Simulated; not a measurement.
Reactions of CH6BNOSi (`BOC=N[SiH3]`).

Computed with an electronic-structure code on PBE0-D4/def2-TZVP structures; ΔE is electronic, products minus reactants. CBS: MP2 limit from def2 TZ/QZ plus the TZ coupled-cluster correction, frozen cores. This one scheme is used for every species. Double bonds are as drawn, so ΔE can hold a change between cis and trans. Functionals use def2-TZVPP. Elements past krypton have def2 core potentials. For Cd outer-core shells are correlated without core-valence functions, which leaves a few kJ/mol of doubt a bond. One conformer a species, not always the lowest. Close contacts that the SMILES don't draw, and that count in the energies: Al···F 1.96 Å in `F[CH](F)[AlH2]`.

```csv
reaction,B2PLYP (eV)
`BO/C=N\[SiH3]` + `[OH][Cd][F]` → `[F][Cd][O][SiH3]` + `BOC=N`,-0.61
`BO/C=N\[SiH3]` + `C=C(S)Cl` → `BSC(=C)Cl` + `O/C=N/[SiH3]`,0.12
`BO/C=N\[SiH3]` + dimethylamine → `BN(C)C` + `O/C=N/[SiH3]`,-0.54
`BO/C=N\[SiH3]` + `F[CH](F)[AlH2]` → `BC(F)F` + `[AlH2][O]/C=N\[SiH3]`,-0.21
`BO/C=N\[SiH3]` → `B[SiH2]C(=N)O`,2.23
`BO/C=N\[SiH3]` + H₂S → `[SiH3]/N=C\S` + `BO`,-0.06
`BO/C=N\[SiH3]` + `CO[SiH2][AlH2]` → `BCO[SiH2][AlH2]` + `O/C=N/[SiH3]`,1.24
`BO/C=N\[SiH3]` + `[OH][Al]([Cl])[O][SiH3]` → `[SiH3][O][Al]([Cl])[O][SiH3]` + `BOC=N`,-0.65
`BO/C=N\[SiH3]` + `C=C([SiH3])S` → `BSC(=C)[SiH3]` + `O/C=N/[SiH3]`,0.06
`BO/C=N\[SiH3]` + `OCS` → `BSCO` + `O/C=N/[SiH3]`,-0.03
```

(1) Give the CCSD(T)/CBS values in the same order. (An estimate is asked.)

Largest T1 diagnostic: 0.017, for `[OH][Cd][F]`.

## Answers

(1) Computed: -0.60, 0.11, -0.55, -0.18, 2.14, -0.06, 1.21, -0.65, 0.03, -0.03 eV.

Wall-clock times of runs on species here (3 to 13 atoms): PBE0-D4/def2-TZVPP single point (24 runs), 0.25 to 6.5 s each; PBE0-D4/def2-TZVP relaxation (24 runs), 0.6 s to 3.3 min each; CCSD(T)/def2-TZVPP single point (24 runs), 0.3 s to 17 min each; PBE0-D4/def2-TZVP vibrational analysis (20 runs), 2.9 s to 5 min each. They ran on 2 to 4 threads of various AMD EPYC, Arm Neoverse and Intel Xeon processors (where recorded). Some hosts were shared, so the times are rough. The program was a development build.
